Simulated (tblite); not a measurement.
All values are computed: GFN2-xTB (tblite) harmonic vibrations without scaling, gas phase. Against measured fundamentals such values can be off by several per cent, at times by over 20. Modes of hydrogen on phosphorus, silicon and sulfur can be 10 to 20 % off. One conformer each. Thermal functions are those of the rigid rotor and harmonic oscillator, without mixing of conformers.

Question: Order these by their heat capacity Cp at 200 K, highest first (cal/(mol K)).
A. `CC(C)(C)C([SiH3])[SiH3]`
B. `C[C@H](F)C(=O)F`
C. `O=C(F)CCF`
D. `CC[P@H](=O)c1ccco1`
E. `CO[Si@@H](S)CC=O`

Answer: A (33.9), E (29.3), D (26.8), B (18.3), C (17.6).

```tsv
SMILES	atoms	mass (u)	symmetry number	modes under 300 cm⁻¹	ZPE (kcal/mol)	S translation (cal/(mol K))	S rotation	S vibration	S	Cp
CC(C)(C)C([SiH3])[SiH3]	23	132.08	1	9	117.0	38.6	27.9	19.7	86.2	33.9
CO[Si@@H](S)CC=O	15	136.00	1	10	65.6	38.7	27.9	23.6	90.2	29.3
CC[P@H](=O)c1ccco1	18	144.03	1	7	86.2	38.8	28.2	19.1	86.2	26.8
C[C@H](F)C(=O)F	10	94.02	1	4	42.3	37.6	25.4	9.0	72.0	18.3
O=C(F)CCF	10	94.02	1	3	42.4	37.6	25.7	10.2	73.5	17.6
```

Entropies and Cp are for 200 K and 1 bar.

Time and hardware: 4 of the runs behind this (GFN2-xTB harmonic vibrations; inputs of 10 to 23 atoms) took 0.11 to 0.86 s of wall time each, on one thread of various Arm Neoverse and Intel Xeon processors. The hosts were shared with other jobs, which can slow a run.
